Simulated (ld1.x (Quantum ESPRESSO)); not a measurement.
## Building the ultrasoft potential for silver (LDA (PZ), fully relativistic).

```
Element                 : Ag (Z = 47)
Generator               : ld1.x (Quantum ESPRESSO) 7.5
Type                    : ultrasoft
Functional              : LDA (PZ)
Relativity              : fully relativistic
Frozen core             : [Kr]
Valence charge          : 11
Reference configuration : 4d10 5s1 5p0
Partial waves           : 5s (bound): rcut 1.90, rcutus 2.05 bohr; 5s channel at 2.5 Ry: rcut 1.90, rcutus 2.05 bohr; 5p (bound, empty): rcut 3.35, rcutus 4.25 bohr; 5p channel at 1.45 Ry: rcut 3.35, rcutus 4.25 bohr; 4d (bound): rcut 1.55, rcutus 1.65 bohr; 4d channel at -0.25 Ry: rcut 1.55, rcutus 1.65 bohr
Local potential         : all-electron potential smoothed inside 4.10 bohr (lloc = -1)
Core correction         : none
Augmentation charge     : PSQ, inside the norm-conserving radii
```

Open shells are filled in proportion to 2j + 1 (rel_dist='average').

All-electron outer shells of the reference configuration (LDA (PZ), scalar-relativistic, ld1.x):

| shell | level (eV) | outermost node (bohr) | outermost maximum (bohr) |
| --- | --- | --- | --- |
| 4s | -95.08 | 0.44 | 0.82 |
| 4p | -58.67 | 0.44 | 0.87 |
| 4d | -7.66 | 0.43 | 1.04 |
| 5s | -4.72 | 1.11 | 2.49 |
| 5p | -0.85 | 1.25 | 3.67 |

(1) Is a potential produced?

## Answers

(1) No. ld1.x (Quantum ESPRESSO) 7.5 stopped with "chargeps: negative rho": the pseudo-density turned negative during the self-consistent test, most likely because a state had been found with a wrong node count and its wave set to zero before. Before that it printed "Warning: n=1, l=0 expected 0 nodes, found 1".

Timing: the calculation behind this lasted 0.68 s of wall time on one thread (processor not recorded).
